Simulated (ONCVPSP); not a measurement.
# Scattering properties, ONCV potential for actinium (Ac)

Ac, optimised norm-conserving Vanderbilt (ONCV), made with ONCVPSP 4.0.1 (PBE, fully relativistic). Core [Xe] 4f14 5d10, reference 6s2 6p6 6d1 7s2. Waves: 6s+7s: rc 2.85 bohr, ncon 4, nbas 9, qcut 3.5 1/bohr, 2 projectors; 6p: rc 2.60 bohr, ncon 4, nbas 8, qcut 4.2 1/bohr, 2 projectors, debl 3.9 Ha; 6d: rc 3.85 bohr, ncon 3, nbas 8, qcut 4.3 1/bohr, 2 projectors, debl 3.9 Ha; f scattering state at 0.07 Ha: rc 2.60 bohr, ncon 3, nbas 7, qcut 4.8 1/bohr, local. Local part: the f channel. Core correction: polynomial model core, fcfact 0.5.

Open shells are filled in proportion to 2j + 1.

The phase is arctan(r·R′/R) of the radial function R(r), unwrapped; energies in Ha, scanned from -3 to 5 Ha. A pole is an energy at which the radial function vanishes at the test radius. The pseudo phase is shifted by a multiple of π to meet the all-electron one at the reference energy, and phase errors are pseudo minus all-electron; the curves can meet again beyond the range given. Levels narrower than the energy grid can be missing from the lists of poles.

For each channel, where are the poles, and over which energies does the pseudopotential scatter like the atom?

```csv
channel,radius (bohr),reference energy (Ha),"poles, all-electron","poles, pseudo",unbroken range about the reference energy with phases within 0.05 rad,phase error 1 Ha above the reference energy (rad)
s,2.90,-0.15,"-1.41, 1.78","-1.40, 2.17, 4.82",-1.6 to 2.2,+0.030
p3/2,2.64,-0.68,"-0.21, 3.98","-0.11, 4.16",-0.9 to 0.1,+0.076
p1/2,2.64,-0.92,"-0.63, 3.34","-0.58, 3.35",-1.1 to -0.3,+0.110
d5/2,3.91,-0.08,"0.15, 1.80, 4.37","0.12, 0.41, 2.45, 4.46",below 0.1,-0.971
d3/2,3.91,-0.09,"0.11, 1.73, 4.28","0.09, 0.30, 2.40, 4.36",below 0.1,-1.232
f7/2,2.64,0.07,"0.24, 3.01","0.29, 4.48",-0.1 to 0.3,+0.864
f5/2,2.64,0.07,"0.21, 2.97","0.29, 4.48",0.0 to 0.2,+0.996
```

Note: ghosts flagged at negative energy: s at -99.2 eV; GHOST(+) flagged for p1/2 at 167.9 eV, p3/2 at 178.6 eV, p3/2 at 384.6 eV, p3/2 at 592.9 eV. A true bound ghost makes a file unfit for plane-wave use.

Phases in the d5/2 channel:

```json
{"E (Ha)": "-2.98", "all-electron": "1.452", "pseudo": "1.452"}
{"E (Ha)": "-2.54", "all-electron": "1.440", "pseudo": "1.440"}
{"E (Ha)": "-2.10", "all-electron": "1.425", "pseudo": "1.425"}
{"E (Ha)": "-1.66", "all-electron": "1.402", "pseudo": "1.402"}
{"E (Ha)": "-1.22", "all-electron": "1.364", "pseudo": "1.365"}
{"E (Ha)": "-0.78", "all-electron": "1.285", "pseudo": "1.285"}
{"E (Ha)": "-0.34", "all-electron": "0.896", "pseudo": "0.894"}
{"E (Ha)": "0.10", "all-electron": "-1.516", "pseudo": "-1.537"}
{"E (Ha)": "0.54", "all-electron": "-2.000", "pseudo": "-4.818"}
{"E (Ha)": "0.98", "all-electron": "-4.319", "pseudo": "-5.288"}
{"E (Ha)": "1.42", "all-electron": "-4.625", "pseudo": "-7.410"}
{"E (Ha)": "1.86", "all-electron": "-4.724", "pseudo": "-7.723"}
{"E (Ha)": "2.30", "all-electron": "-4.822", "pseudo": "-7.824"}
{"E (Ha)": "2.74", "all-electron": "-5.215", "pseudo": "-7.929"}
{"E (Ha)": "3.18", "all-electron": "-7.575", "pseudo": "-10.246"}
{"E (Ha)": "3.62", "all-electron": "-7.764", "pseudo": "-10.902"}
{"E (Ha)": "4.06", "all-electron": "-7.824", "pseudo": "-10.964"}
{"E (Ha)": "4.50", "all-electron": "-7.866", "pseudo": "-10.998"}
{"E (Ha)": "4.94", "all-electron": "-7.910", "pseudo": "-11.026"}
```

The ONCVPSP run behind this took 8.8 s of wall time on one thread (processor not recorded).
